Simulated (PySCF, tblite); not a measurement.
Isomers of C5H11NO3Si. Level: GFN2-xTB in tblite, geometry and Hessian alike; calculated harmonic values, unscaled, isolated species. This tight-binding method is rough: wavenumbers can miss measured ones by several per cent, in bad cases by 10 to 20. Modes of hydrogen on silicon can be 10 to 20 % off. One conformer each.

Electronic energies: PBE0/pcSseg-1 single points on the GFN2-xTB geometries (PySCF, gas phase).

| SMILES | electronic energy, lowest = 0 (kcal/mol) |
| --- | --- |
| CC(=O)N[SiH]1OCCCO1 | 0.0 |
| CCO[C@@H]1C[Si@H](C(N)=O)O1 | 56.2 |
| COC[C@@H]1C[Si@@H](C(N)=O)O1 | 68.2 |

Problem. How do GFN2-xTB zero-point energies change the relative energies?

Solution. 
| SMILES | ZPE (kcal/mol) | of it from modes above 1550 cm⁻¹ | electronic (kcal/mol) | with ZPE, lowest = 0 (kcal/mol) | lowest mode (cm⁻¹) | rings |
| --- | --- | --- | --- | --- | --- | --- |
| CC(=O)N[SiH]1OCCCO1 | 102.9 | 49.1 | 0.0 | 0.0 | 44 | 1 |
| CCO[C@@H]1C[Si@H](C(N)=O)O1 | 101.2 | 49.8 | 56.2 | 54.5 | 36 | 1 |
| COC[C@@H]1C[Si@@H](C(N)=O)O1 | 100.9 | 49.4 | 68.2 | 66.2 | 39 | 1 |

The zero-point energies span 2.0 kcal/mol, from `COC[C@@H]1C[Si@@H](C(N)=O)O1` to `CC(=O)N[SiH]1OCCCO1`. The order is unchanged.

Problem. And how do the electronic energies of GFN2-xTB itself compare?

Solution. `CC(=O)N[SiH]1OCCCO1` 0.0; `CCO[C@@H]1C[Si@H](C(N)=O)O1` 80.5; `COC[C@@H]1C[Si@@H](C(N)=O)O1` 90.1 kcal/mol, lowest = 0. Against the energies above, taken from the same isomer `CC(=O)N[SiH]1OCCCO1`, the largest difference is 24.3 kcal/mol.

Problem. What do entropy and thermal enthalpy add at 298.15 K and 1 bar (rigid rotor, harmonic oscillator, one conformer each)?

Solution. 
| SMILES | point group | symmetry number | S (cal/(mol K)) | H − H(0) (kcal/mol) | ZPE + H − H(0) − TS (kcal/mol) |
| --- | --- | --- | --- | --- | --- |
| CC(=O)N[SiH]1OCCCO1 | C1 | 1 | 106.7 | 7.79 | 78.9 |
| CCO[C@@H]1C[Si@H](C(N)=O)O1 | C1 | 1 | 109.2 | 8.15 | 76.8 |
| COC[C@@H]1C[Si@@H](C(N)=O)O1 | C1 | 1 | 111.8 | 8.32 | 75.9 |

Wall times with 21 atoms in the input: PBE0/pcSseg-1 NMR shielding in PySCF (3 runs), 57 s to 3 min each. They ran on one thread of various Arm Neoverse and Intel Xeon processors. Each time covers all that its run computed. The hosts were shared, so the times are rough.
